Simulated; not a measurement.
C3H3N, SMILES `[C-]#[N+][C]C` (charge 0, multiplicity 3).

Cartesian coordinates (Å):
SMILES: [C-]#[N+][C]C
```xyz
7

C      2.7709    -0.1442    -0.2699
N      1.5871    -0.1943    -0.0571
C      0.3586    -0.3037     0.2706
C     -0.9251     0.0898    -0.3219
H     -0.9681     1.1748    -0.4710
H     -1.7506    -0.1967     0.3288
H     -1.0715    -0.3966    -1.2932
```
Charge 0, spin multiplicity 3.

**Question.** Give the CASSCF energy (for this triplet, the same as ROHF) and the corrected energy for frozen-core SC-NEVPT2@CASSCF(2e,2o)/cc-pVTZ // B3LYP-D3(BJ)/def2-TZVP.

**Answer.** 
```
Quantity                    Value
-------------------  ------------
CASSCF energy        -169.7175 Ha
corrected energy     -170.3342 Ha
```
